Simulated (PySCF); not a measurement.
Several orderings of computed values.

All species are isolated and taken at one optimised geometry, non-relativistic unless stated; the electronic structure was computed with PySCF and density fitting.

The conformers computed, where there is a choice (atom-mapped SMILES and torsion angles):
- `[CH3:1][C@@H:2]1[SiH2:3][CH2:4][C@@H:5]1[N:6]([SiH3:7])[SiH3:8]`: C4–C5–N6–Si7 163°
- `[O:1]=[CH:2][c:3]1[cH:4][cH:5][cH:6][c:7]2[c:8]1[CH:9]=[CH:10][SiH2:11]2`: O1–C2–C3–C4 0°
- `[CH2:1]=[CH:2][C:3](=[O:4])[F:5]`: C1–C2–C3–O4 0°
- `[CH3:1][SiH2:2]/[CH:3]=[C:4](\[CH2:5][F:6])[SiH2:7][PH2:8]`: C1–Si2–C3–C4 179°, C3–C4–C5–F6 2°, C3–C4–Si7–P8 -138°, H–P8–Si7–C4 69°, H–P8–Si7–C4 162°
- `[O:1]=[C:2]([F:3])[c:4]1[s:5][cH:6][cH:7][c:8]1[F:9]`: O1–C2–C4–S5 180°
- `[CH3:1]/[N:2]=[CH:3]/[c:4]1[cH:5][cH:6][c:7]([SH:8])[s:9]1`: N2–C3–C4–C5 179°, H–S8–C7–C6 -179°

The conformers of `O=C[C@H]1/C=C\CC/C=C\C1` and `CCOC1=C[C@@H]2C=C[C@H]1C2` aren't listed.

Question: Rank by HOMO–LUMO gap, highest first (PBE0/pcSseg-1 at GFN2-xTB geometries).
A. `c1cc(c2C=C[SiH2]c2c1)C=O`
B. `CCOC1=C[C@@H]2C=C[C@H]1C2`
C. `[C@H]1([SiH2]C[C@@H]1N([SiH3])[SiH3])C`
D. `C1=C[SiH2]C(=C[SiH2]1)F`
E. `N#CC#CC1=CCC=CC1`
F. `O=C[C@H]1/C=C\CC/C=C\C1`

Answer: C (7.09 eV), D (6.71 eV), F (6.18 eV), B (5.90 eV), E (5.32 eV), A (4.98 eV).

Question: Rank by dipole moment, highest first (PBE0/pcSseg-1 at GFN2-xTB geometries).
A. `FC1=C[SiH2]C=C[SiH2]1`
B. `C[C@@H]1[SiH2]C[C@@H]1N([SiH3])[SiH3]`
C. `c12c(cccc2C=O)[SiH2]C=C1`
D. `N#CC#CC1=CCC=CC1`

Answer: D (5.94 D), C (3.51 D), A (1.85 D), B (0.70 D).

Question: By how much do the two ends of that ranking differ?

Answer: By 5.24 D, between `N#CC#CC1=CCC=CC1` and `C[C@@H]1[SiH2]C[C@@H]1N([SiH3])[SiH3]`.

Question: Rank by smallest rotational constant, lowest first (GFN2-xTB).
A. `[SiH2](/C(CF)=C/[SiH2]C)P`
B. `C=CC(=O)F`
C. `C[C@@H]1[SiH2]C[C@@H]1N([SiH3])[SiH3]`
D. `N#[NH+]`

Answer: A (0.437 GHz), C (0.710 GHz), B (3.044 GHz), D (47.814 GHz).

Question: Give the two extremes of that set in cm⁻¹.

Answer: `C[SiH2]/C=C(\CF)[SiH2]P`: 0.0146 cm⁻¹; `N#[NH+]`: 1.5949 cm⁻¹.

Question: Rank by electronic spatial extent ⟨r²⟩ about the centre of nuclear charge, highest first (wB97X-D/def2-SVPD at GFN2-xTB geometries).
A. `c1(sc(/C=N/C)cc1)S`
B. `O=C(F)c1sccc1F`
C. `N#[NH+]`
D. `C=CC(=O)F`

Answer: A (2116 bohr²), B (1222 bohr²), D (386 bohr²), C (39 bohr²).

Question: By how much do the two ends of that ranking differ?

Answer: By 2077 bohr², between `C/N=C/c1ccc(S)s1` and `N#[NH+]`.

Question: Rank by static isotropic polarisability, lowest first (wB97X-D/def2-SVPD at GFN2-xTB geometries).
A. `c1(sccc1F)C(F)=O`
B. `C=CC(=O)F`
C. `C/N=C/c1ccc(S)s1`
D. `N#[NH+]`

Answer: D (9.8 au), B (40.5 au), A (78.8 au), C (127.6 au).

Question: By how much do the two ends of that ranking differ?

Answer: By 117.8 au, between `C/N=C/c1ccc(S)s1` and `N#[NH+]`.

Question: Rank by HOMO energy, lowest first (PBE0/pcSseg-1 at GFN2-xTB geometries).
A. `C1[SiH2]C(=C[SiH2]C=1)F`
B. `CCOC1=C[C@@H]2C=C[C@H]1C2`
C. `O=C[C@H]1/C=C\CC/C=C\C1`
D. `C[SiH2]/C=C(\CF)[SiH2]P`
E. `C[C@@H]1[SiH2]C[C@@H]1N([SiH3])[SiH3]`

Answer: A (-7.74 eV), D (-7.53 eV), C (-7.00 eV), E (-6.77 eV), B (-5.82 eV).

Question: Give the two extremes of that set in hartree.

Answer: `FC1=C[SiH2]C=C[SiH2]1`: -0.284 Eh; `CCOC1=C[C@@H]2C=C[C@H]1C2`: -0.214 Eh.

Note: wB97X-D ran without an empirical dispersion term, which enters the total energy and its gradient alone.

Wall times: TDDFT wB97X-D/def2-SVPD (4 runs, 3 to 16 atoms), 0.7 to 64 s each; PBE0/pcSseg-1 NMR shielding (7 runs, 14 to 23 atoms), 15 s to 3.4 min each. They ran on one thread of various Arm Neoverse and Intel Xeon processors (where recorded). This isn't a like-for-like benchmark. Some hosts were shared with other jobs, which can slow a run.
